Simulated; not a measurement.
Species: neutral darmstadtium. Configuration: [Rn] 5f14 6d7 7s2 7p1 (a chosen configuration; the ground configuration is not known).

All-electron calculation, Dirac Kohn-Sham, PBEsol, spin-unpolarised, spherical densities, point nucleus; open shells are shared between the two j in proportion to 2j + 1. Program: a radial shooting solver on a logarithmic mesh with Libxc functionals.

Energy parts (eV):
total: -1229521.42
kinetic: 1756635.96
electron-nucleus: -3408175.61
Hartree: 440232.87
exchange-correlation: -18214.64

Orbitals (lengths in bohr, moments of r in powers of bohr):
orbital      occ.  eigenvalue (eV)      <r>  small-component weight
1s1/2           2        -183436.4  0.01008                1.99e-01
2s1/2           2        -36945.65  0.04146                4.89e-02
2p1/2           2        -35760.30  0.03248                4.90e-02
2p3/2           4        -25932.28  0.04557                3.74e-02
3s1/2           2        -9837.060   0.1098                1.71e-02
3p1/2           2        -9312.726   0.1020                1.71e-02
3p3/2           4        -6945.225   0.1253                1.36e-02
3d3/2           4        -6203.978   0.1069                1.35e-02
3d5/2           6        -5792.451   0.1133                1.28e-02
4s1/2           2        -2776.429   0.2359                6.62e-03
4p1/2           2        -2531.580   0.2322                6.50e-03
4p3/2           4        -1862.171   0.2751                5.17e-03
4d3/2           4        -1503.976   0.2667                4.94e-03
4d5/2           6        -1394.434   0.2782                4.66e-03
4f5/2           6        -923.6017   0.2578                4.31e-03
4f7/2           8        -891.6294   0.2631                4.20e-03
5s1/2           2        -705.2907   0.4689                2.47e-03
5p1/2           2        -599.2434   0.4786                2.35e-03
5p3/2           4        -410.4341   0.5642                1.81e-03
5d3/2           4        -262.5223   0.5998                1.57e-03
5d5/2           6        -235.6984   0.6260                1.46e-03
6s1/2           2        -123.9208   0.9727                7.06e-04
6p1/2           2         -87.4858    1.048                6.07e-04
5f5/2           6         -63.2680   0.7445                1.02e-03
5f7/2           8         -57.9081   0.7630                9.82e-04
6p3/2           4         -50.3263    1.289                4.05e-04
6d3/2         2.8         -11.3982    1.749                2.17e-04
7s1/2           2         -10.9302    2.498                1.04e-04
6d5/2         4.2          -8.6983    1.893                1.85e-04
7p1/2    0.333333          -4.2364    3.222                5.96e-05
7p3/2    0.666667          -1.7173    4.624                2.70e-05

The highest occupied level is 7p3/2 at -1.717 eV. The density falls to 0.001 e/bohr^3 at r = 4.72 bohr. Summed over all electrons, <r^2> = 93.44 bohr^2, which gives a Langevin (diamagnetic) susceptibility term of -74 x 10^-6 cm^3/mol.

Timing: the calculation behind this took 0.25 s of wall time on one thread (processor not recorded).
